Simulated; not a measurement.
The numbers below are computed, except where a source is named.
All-electron atom: the lawrencium ion Lr20+ in [Hg] 5f3. Level of theory: scalar-relativistic Kohn-Sham, PBE, spin-unpolarised, spherical densities, point nucleus (a radial shooting solver on a logarithmic mesh with Libxc functionals).

Unscreened Slater integrals over Kohn-Sham orbitals (eV).

integral,value
"F0(5f,5f)",32.719
"F2(5f,5f)",17.069
"F4(5f,5f)",11.578
"F6(5f,5f)",8.6905
"F0(5f,6s)",27.689
"G3(5f,6s)",6.7358
"F0(5f,5d)",34.650
"F2(5f,5d)",17.958
"F4(5f,5d)",12.173
"G1(5f,5d)",22.295
"G3(5f,5d)",14.198
"G5(5f,5d)",10.318
"F0(5f,5p)",36.079
"F2(5f,5p)",18.154
"G2(5f,5p)",16.583
"G4(5f,5p)",11.488
"F0(6s,6s)",25.042
"F0(6s,5d)",28.678
"G2(6s,5d)",5.1091
"F0(6s,5p)",29.365
"G1(6s,5p)",3.1998
"F0(5d,5d)",37.076
"F2(5d,5d)",19.706
"F4(5d,5d)",13.583
"F0(5d,5p)",38.902
"F2(5d,5p)",20.543
"G1(5d,5p)",25.830
"G3(5d,5p)",16.425
"F0(5p,5p)",41.137
"F2(5p,5p)",22.159

Derived for the open shells (J is the average intra-shell exchange parameter used in DFT+U). 5f: F4/F2 = 0.678, F6/F2 = 0.509, J = (286 F2 + 195 F4 + 250 F6)/6435 = 1.447 eV.

The run behind this took 0.18 s of wall time on one thread (processor not recorded).
